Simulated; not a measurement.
Geometry (Å), basis def2-TZVP:
```xyz
3

Zn     0.00000     0.00000     0.00000
Br     0.00000     0.00000    -2.27036
Br     0.00000     0.00000     2.27036
```

Output of a run of the program:

```
WARN dft: RAYON_NUM_THREADS=1 ignored (pool sized by the plan → 1); use --threads N
Functional definition: PBE0
integrals: 0.10 GiB planned
1061 factors; integrals over basis functions are off by at most 1.0e-3 eV
mean field: 1.52 GiB planned
mean field evaluation 1: about -188479.5573 eV, gradient 2.8e1 eV
mean field evaluation 2: about -188476.0145 eV, gradient 5.5e1 eV
mean field evaluation 4: about -188482.1666 eV, gradient 1.9e0 eV
mean field evaluation 8: about -188482.2669 eV, gradient 2.0e-1 eV
mean field evaluation 16: about -188482.2670 eV, gradient 3.1e-5 eV
mean field evaluation 32: about -188482.2670 eV, gradient 6.0e-6 eV
mean field -188482.26702780 eV, -6926.5955554026 hartree, gradient 7.5e-6 eV, S^2 0.757229; 3 other end points of the search recorded, 0 dependent functions left out
reference -188482.26705440 eV, -6926.5955563798 hartree; 50, 49 occupied and 94, 95 virtual orbitals, 1061 factors
Total energy: -188482.26705440 eV, -6926.5955563798 hartree
```

Task: Write an input that produces this run.

Result: One answer among several that fit: 
Input:
```yaml
crystal:
  periodic: [false, false, false]
  atoms:
    - {symbol: Zn, position_ang: [0.00000000, 0.00000000, 0.00000000]}
    - {symbol: Br, position_ang: [-0.00000000, -0.00000000, -2.27035735]}
    - {symbol: Br, position_ang: [0.00000000, 0.00000000, 2.27035735]}
basis:
  gaussian:
    orbitals: def2-TZVP
hamiltonian:
  xc: {name: PBE0}
total_charge: 1
magnetization: {spin_polarized: true, initial_magnetization: 1}
```
